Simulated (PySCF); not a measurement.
# Polarisability and C₆ of Bh⁸²⁺ (bohrium, charge +82)

[Ar] 3d7, high-spin 4F determinant. Computed with PySCF 2.14 in an uncontracted even-tempered set (16 s from 30 bohr⁻², ratio 2.5; 13 p from 39 bohr⁻², ratio 2.5; 7 d from 39 bohr⁻², ratio 2.5; 4 f from 150 bohr⁻², ratio 2.7; 3 g from 220 bohr⁻², ratio 2.7), with the spin-free X2C one-electron Hamiltonian (Gaussian nucleus). Coupled (time-dependent) response in atomic units; α is the mean over directions.

| method | mean α (bohr³) | C₆ (like pair) | S(−4) |
| --- | --- | --- | --- |
| UHF | 0.0003340 | 1.165e-05 | 6.088e-08 |

S(−4) is the Cauchy moment in α(ω) = α(0) + S(−4) ω² + …

Spin-orbit coupling is absent.

α(iu) at UHF:

```json
{"u (hartree)": "0", "α(iu) (bohr³)": "0.0003340"}
{"u (hartree)": "10.0", "α(iu) (bohr³)": "0.0003282"}
{"u (hartree)": "20.0", "α(iu) (bohr³)": "0.0003127"}
{"u (hartree)": "40.0", "α(iu) (bohr³)": "0.0002715"}
{"u (hartree)": "60.0", "α(iu) (bohr³)": "0.0002357"}
{"u (hartree)": "80.0", "α(iu) (bohr³)": "0.0002093"}
{"u (hartree)": "100", "α(iu) (bohr³)": "0.0001897"}
{"u (hartree)": "150", "α(iu) (bohr³)": "0.0001550"}
{"u (hartree)": "200", "α(iu) (bohr³)": "0.0001296"}
{"u (hartree)": "300", "α(iu) (bohr³)": "9.254e-05"}
{"u (hartree)": "500", "α(iu) (bohr³)": "5.090e-05"}
```

A single London oscillator, α(iu) = α/(1 + u²/ω²), gives C₆ = (3/4) ω α². Matching the computed C₆ needs ω = 4 × 1.165e-05 / (3 × 0.0003340²) = 139 hartree.

For an ion, C₆ is the dispersion term alone; charge-induced terms of lower order in 1/R come first.

Spin-orbit coupling is strong in this species (close to jj coupling), so the high-spin LS determinant is a model state, not a physical level.
